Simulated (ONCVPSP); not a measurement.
Ca (Z = 20): ONCV pseudisation with PBE, scalar-relativistic reference atom.

ONCVPSP 4.0.1 input, shortened (lines: element, Z, core and valence counts, functional; n l f; lmax; l rc ep ncon nbas qcut; lloc lpopt rc5 dvloc0; l nproj debl; icmod fcfact rcfact), PBE, scalar-relativistic:

```
  Ca 20.00    3    3        4      upf
    1    0    2.00
    2    0    2.00
    2    1    6.00
    3    0    2.00
    3    1    6.00
    4    0    2.00
    2
    0    1.90    0.00    4    7    6.10
    1    1.85    0.00    4    8    9.00
    2    1.90    0.13    5    9    5.30
    4    5    1.80    3.00
    0    2    1.60
    1    2    3.70
    2    2    1.40
    0    0.00    0.00
```

In the d channel the program set the typed energies aside and used -0.072, 1.328 Ha.

All-electron outer shells of the reference configuration (PBE, scalar-relativistic, ld1.x):

| shell | level (eV) | outermost node (bohr) | outermost maximum (bohr) |
| --- | --- | --- | --- |
| 3s | -47.09 | 0.45 | 0.99 |
| 3p | -28.01 | 0.42 | 1.04 |
| 4s | -3.77 | 1.43 | 3.42 |

Results:

```json
{"Cutoffs needed": "16 Ha and 20 Ha (the cutoffs (Ha) at which the residual kinetic energy of the hardest occupied pseudo-wave falls to 1 and 0.1 mHa per electron) The cutoffs count occupied waves only; projector 1 of the d channel, the hardest unoccupied one, needs 68 Ha at the loose tolerance.", "Ghost test": "no bound ghost flagged; GHOST(+) flags only above 600 eV", "Largest excitation error": "+4.1 meV (all-electron minus pseudo) for 3s2 3p5 4s2, out of 4 test configurations"}
```

Generation and tests took about 2.9 s on one core of a shared server CPU.
